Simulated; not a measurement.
`[CH3][Ga-]([CH3])([NH3+])[OH]`, charge 0, multiplicity 1.

Problem. Give a relaxed structure at PBE0-D4/def2-TZVP. (An estimate is asked.)

Solution. The calculation gave: 
Z-matrix (Å, degrees):
```
C
Ga 1 1.977
H 1 1.094 2 112.1
H 1 1.093 2 110.7 3 119.8
H 1 1.093 2 110.8 3 -121.4
C 2 1.983 1 125.3 3 -52.9
N 2 2.159 1 101.7 3 64.0
O 2 1.848 1 113.1 3 156.4
H 6 1.093 2 110.8 1 -71.0
H 6 1.094 2 111.7 1 169.4
H 6 1.094 2 111.6 1 48.3
H 7 1.013 2 116.2 1 -132.4
H 7 1.017 2 96.7 1 112.6
H 7 1.013 2 115.9 1 -2.6
H 8 0.957 2 114.0 1 136.1
```
This is one stationary point; other conformers may exist.

Wall-clock time of a run on this molecule: PBE0-D4/def2-TZVP vibrational analysis, 5.7 min. It ran on 4 threads of Intel Xeon Platinum 8259CL. Shared host; development build.
